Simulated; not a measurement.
Calculated with an electronic-structure code (gas phase, PBE0-D4/def2-TZVP geometries, no zero-point term in ΔE). CBS: MP2 limit from def2 TZ/QZ plus the TZ coupled-cluster correction, frozen cores. This one scheme is used for every species. Functionals use def2-TZVPP. Scalar relativity is left out up to krypton. One conformer a species, not always the lowest.

`[CH3][Zn][CH2]F` + H–F → `F[CH2][Zn][F]` + CH₄  (ligand exchange at a Zn–C bond)

`[CH3][Zn][CH2]F`:

Cartesian coordinates in Å:
```
C 0.879 -0.207 1.750
Zn 0.062 0.013 0.006
C -0.800 0.227 -1.755
F -2.158 -0.114 -1.651
H 0.141 -0.533 2.487
H 1.313 0.732 2.101
H 1.675 -0.955 1.718
H -0.362 -0.418 -2.525
H -0.751 1.255 -2.131
```

H–F:

Z-matrix (Å, degrees):
```
F
H 1 0.920
```

`F[CH2][Zn][F]`:

```xyz
6

F    -0.680   -0.444   -1.540
C     0.058    0.328   -0.649
Zn   -0.020   -0.451    1.130
F    -0.091   -1.154    2.732
H     1.087    0.379   -1.016
H    -0.354    1.342   -0.657
```

CH₄:

```xyz
5

C     0.000    0.000    0.000
H     0.139   -0.719    0.807
H     0.785    0.754    0.045
H    -0.972    0.481    0.106
H     0.047   -0.517   -0.958
```

| level | ΔE (kJ/mol) |
| --- | --- |
| B2PLYP | -110.7 |
| PBE0 | -102.4 |
| CCSD/def2-TZVPP | -103.1 |
| MP2/CBS(def2) | -99.9 |

(1) What does CCSD(T)/CBS give? (Estimate.)

Largest T1 diagnostic among the species: 0.016.

Answers

(1) The calculation gave: -103.6 kJ/mol. The listed levels differ from it by -7.1, 1.2, 0.5, 3.7 kJ/mol.

The D4 term adds +3.4 kJ/mol with B3LYP and +1.9 kJ/mol with PBE0; it sums over pairs of atoms, weighted by their polarisabilities, and B3LYP, whose exchange is more repulsive, gets the larger term. In def2-TZVPP, CCSD(T) changes the Hartree–Fock value by +27.3 kJ/mol (the triples alone add +3.3 kJ/mol) and MP2 changes it by +30.9 kJ/mol.

B3LYP here is the variant with VWN-RPA as its local correlation; programs differ in this.

CCSD(T)/CBS has its own doubt, a few kJ/mol, so smaller differences from it don't rank the levels.

Wall-clock times of runs on species here (2 to 9 atoms): CCSD(T)/def2-TZVPP single point (2 runs), 0.25 to 0.55 s each on 2 threads; PBE0-D4/def2-TZVPP single point (4 runs), 0.15 to 3 s each on 2 to 4 threads; PBE0-D4/def2-TZVP vibrational analysis (3 runs), 1.2 to 56 s each on 2 threads; PBE0-D4/def2-TZVP relaxation (4 runs), 0.76 to 23 s each on 2 to 4 threads. They ran on Arm Neoverse V1 or Intel Xeon 6975P-C (where recorded). Some hosts were shared with other jobs. The program was a development build.
